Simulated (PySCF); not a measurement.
C5H12Si, singlet, at a GFN2-xTB geometry. Base run: PySCF with B3LYP/STO-3G.

PySCF was given this input:
```python
from pyscf import gto, scf, dft

mol = gto.Mole()
mol.atom = '''
    C     2.099693   -0.888076    1.070243
    C     1.479381    0.166694    0.565406
    Si   -0.278228    0.144715   -0.148233
    C    -0.709329    1.910472   -0.725357
    C    -1.514142   -0.418173    1.193817
    C    -0.358966   -1.059615   -1.627745
    H     3.102342   -0.842275    1.469093
    H     1.628466   -1.857144    1.108604
    H     2.011897    1.110722    0.557951
    H    -1.709508    1.956085   -1.145236
    H    -0.018912    2.256853   -1.488545
    H    -0.668738    2.616718    0.098484
    H    -1.505593    0.253991    2.046644
    H    -2.529480   -0.449105    0.809552
    H    -1.270898   -1.411231    1.558895
    H     0.323845   -0.762190   -2.418000
    H    -0.090544   -2.067771   -1.327282
    H    -1.357511   -1.098478   -2.053075
'''
mol.basis = 'sto-3g'
mol.charge = 0
mol.spin = 0
mol.verbose = 4
mol.build()

mf = dft.RKS(mol)
mf.xc = 'b3lyp'
mf.kernel()
```

The base run was repeated with changes; each row names its change, and settings that it needs were set with it.

```
change                                                            ΔE vs base (kcal/mol)  <S^2>  SCF cycles        outcome
----------------------------------------------------------------  ---------------------  -----  ----------  -------------
base                                                                              0.000  0.000           8      converged
charge = 1; multiplicity = 2; reference = restricted open-shell                   187.2  0.750          13      converged
charge = 0; multiplicity = 5                                                      378.3  6.004          16      converged
charge = 1; multiplicity = 4                                                          -      -          50  not converged
charge = 2; multiplicity = 1                                                      534.7  0.000          20      converged
charge = 0; multiplicity = 5; reference = restricted open-shell                     [?]  6.000          18      converged
charge = -1; multiplicity = 2                                                     147.3  0.751          10      converged
charge = 0; multiplicity = 3                                                      117.1  2.006          10      converged
reference = unrestricted                                                          0.000  0.000           9      converged
charge = 1; multiplicity = 4; reference = restricted open-shell                   320.2  3.750          18      converged
charge = 1; multiplicity = 2                                                      186.8  0.754          18      converged
charge = -1; multiplicity = 2; reference = restricted open-shell                    [?]  0.750          11      converged
```

Question: Fill in the missing entries.

Answer: 
- charge = 0; multiplicity = 5; reference = restricted open-shell, ΔE vs base (kcal/mol): 379.2
- charge = -1; multiplicity = 2; reference = restricted open-shell, ΔE vs base (kcal/mol): 147.6

Open shells are given as the SCF converged; they aren't shown to be the lowest states, and a large step between rows can be another state.

All states are at the same geometry, so the differences are vertical. Another spin state of an ion may lie lower. Anions depend strongly on diffuse functions, and one that lies above the neutral species isn't bound at this level. A row whose <S^2> is well above S(S+1) is a mixture of spin states.
